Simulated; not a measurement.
Neutral protactinium, 91 electrons, occupied as [Rn] 5f2 6d1 7s2. Calculated with a radial shooting solver on a logarithmic mesh with Libxc functionals: scalar-relativistic Kohn-Sham, r2SCAN, spin-polarised, spherical densities, finite nucleus; open shells are filled with parallel spins first (spin-orbit coupling, left out, can overturn this in heavy ions); meta-GGA in the generalised Kohn-Sham scheme; Fermi nuclear charge, rms radius 5.6995 fm.

Normalised radial functions P(r) = r R(r), r in bohr:

r           7s up    6d up  5f down
0.00145    0.0269   0.0000   0.0000
0.001997   0.0321   0.0000   0.0000
0.00275    0.0372   0.0001   0.0000
0.003817   0.0414   0.0002   0.0000
0.005257   0.0431   0.0005   0.0000
0.007239   0.0403   0.0012   0.0000
0.01005    0.0299   0.0027   0.0001
0.01384    0.0103   0.0059   0.0003
0.01906   -0.0181   0.0126   0.0010
0.02625   -0.0484   0.0254   0.0030
0.03644   -0.0648   0.0482   0.0087
0.05018   -0.0450   0.0803   0.0233
0.0691     0.0163   0.1129   0.0567
0.09592    0.0824   0.1193   0.1252
0.1321     0.0715   0.0622   0.2320
0.1819    -0.0399  -0.0607   0.3506
0.2505    -0.1268  -0.1661   0.3980
0.3478    -0.0255  -0.1181   0.2611
0.4789     0.1579   0.0932  -0.0809
0.6595     0.1257   0.2677  -0.5005
0.9156    -0.1493   0.1759  -0.7861
1.261     -0.2804  -0.1527  -0.8124
1.736     -0.0443  -0.4760  -0.6517
2.391      0.3494  -0.6016  -0.4274
3.319      0.5687  -0.5250  -0.2362
4.571      0.4916  -0.3538  -0.1207
6.295      0.2607  -0.1762  -0.0545
8.739      0.0777  -0.0577  -0.0173
12.03      0.0125  -0.0121  -0.0036

7s up: eigenvalue -4.495 eV, 6 radial nodes at r = 0.0157, 0.0643, 0.165, 0.363, 0.777, 1.80 bohr, <r> = 4.07 bohr, 90 % of the charge inside 5.92 bohr. 6d up: eigenvalue -2.735 eV, 3 radial nodes at r = 0.157, 0.422, 1.10 bohr, <r> = 3.23 bohr, 90 % of the charge inside 5.08 bohr. 5f down (empty): eigenvalue -1.064 eV, 1 radial node at r = 0.449 bohr, <r> = 1.64 bohr, 90 % of the charge inside 2.74 bohr.

Time and hardware: the calculation behind this took 3.1 s of wall time on one thread (processor not recorded).
